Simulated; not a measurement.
Reaction (ligand exchange at a B–C bond): `BC(C)(F)[SiH3]` + `OC(F)Cl` → `BOC(F)Cl` + `CC(F)[SiH3]`

Gas-phase electronic energies from the program, PBE0-D4/def2-TZVP geometries. CCSD(T)/CBS adds triple-zeta CCSD(T) − MP2 to the extrapolated MP2 energy (def2 sets, frozen cores). DFT in def2-TZVPP. B3LYP here is the variant with VWN-RPA as its local correlation; programs differ in this. HSE06 is defined as in plane-wave codes. One conformer a species, not always the lowest.

| level | ΔE (kJ/mol) | difference from CCSD(T)/CBS |
| --- | --- | --- |
| LDA (SPW92) | -92.4 | 24.5 |
| PBE-D4 | -97.6 | 19.3 |
| revPBE-D4 | -96.5 | 20.4 |
| BLYP-D4 | -113.0 | 3.9 |
| r2SCAN-D4 | -104.8 | 12.1 |
| B97M-V | -111.1 | 5.8 |
| PBE0-D4 | -104.4 | 12.5 |
| r2SCANh-D4 | -106.7 | 10.2 |
| r2SCAN0-D4 | -109.3 | 7.6 |
| HSE06-D4 | -104.3 | 12.6 |
| BHLYP-D4 | -126.3 | -9.4 |
| CAM-B3LYP-D4 | -123.5 | -6.6 |
| ωB97X-V | -116.7 | 0.2 |
| ωB97M-V | -112.0 | 4.9 |
| B2PLYP | -122.9 | -6.0 |
| PBE-QIDH | -113.5 | 3.4 |
| revPBE | -104.1 | 12.8 |
| BLYP | -119.6 | -2.7 |
| PBE0 | -106.9 | 10.0 |
| B3LYP | -122.7 | -5.8 |
| r2SCANh | -107.4 | 9.5 |
| r2SCAN0 | -110.1 | 6.8 |
| HSE06 | -106.6 | 10.3 |
| BHLYP | -130.5 | -13.6 |
| CAM-B3LYP | -126.1 | -9.2 |
| LC-ωPBE | -114.0 | 2.9 |
| RPA@PBE/def2-TZVPP | -123.5 | -6.6 |
| HF/def2-SVP | -149.0 | -32.1 |
| MP2/def2-SVP | -130.4 | -13.5 |
| CCSD/def2-SVP | -133.8 | -16.9 |
| CCSD(T)/def2-SVP | -131.2 | -14.3 |
| HF/def2-TZVPP | -147.5 | -30.6 |
| MP2/def2-TZVPP | -118.4 | -1.5 |
| SCS-MP2/def2-TZVPP | -125.6 | -8.7 |
| CCSD(T)/def2-TZVPP | -119.4 | -2.5 |
| HF/def2-QZVPP | -148.7 | -31.8 |
| SCS-MP2/def2-QZVPP | -124.8 | -7.9 |
| HF/CBS(def2) | -148.8 | -31.9 |
| MP2/CBS(def2) | -115.9 | 1.0 |
| CCSD/CBS(def2) | -121.3 | -4.4 |
| CCSD(T)/CBS | -116.9 | 0 |

(1) What do rigid-rotor, harmonic-oscillator terms from PBE0-D4/def2-TZVP frequencies (298.15 K, 1 bar) make of the CCSD(T)/CBS value? (Estimate.)

Largest T1 diagnostic among the species: 0.013.

Results:

(1) Computed: ΔZPE = +3.7 kJ/mol, ΔH = -113.9 kJ/mol, ΔS = 3 J/(mol·K), ΔG = -114.7 kJ/mol.

From PBE to PBE0 (25 % exact exchange), in def2-TZVPP and without D4, ΔE moves by −6.2 kJ/mol. In def2-TZVPP, CCSD(T) changes the Hartree–Fock value by +28.1 kJ/mol (the triples alone add +4.4 kJ/mol) and MP2 changes it by +29.1 kJ/mol.

CCSD(T)/CBS has its own doubt, a few kJ/mol and more with outer-core shells, so smaller differences from it don't rank the levels.

Wall-clock times of runs on species here (6 to 13 atoms): revPBE-D4/def2-TZVPP single point (4 runs), 0.9 to 3 s each; PBE0-D4/def2-TZVPP single point (4 runs), 1.2 to 4.3 s each; CCSD(T)/def2-SVP single point (4 runs), 1.2 to 6 s each; r2SCANh-D4/def2-TZVPP single point (4 runs), 1.8 to 7.5 s each; wB97M-V/def2-TZVPP single point (4 runs), 4.1 to 18 s each; PBE0-D4/def2-TZVP vibrational analysis (4 runs), 47 s to 3.2 min each. They ran on 2 to 4 threads of various AMD EPYC and Arm Neoverse processors. The hosts were shared, and the program was a development build.
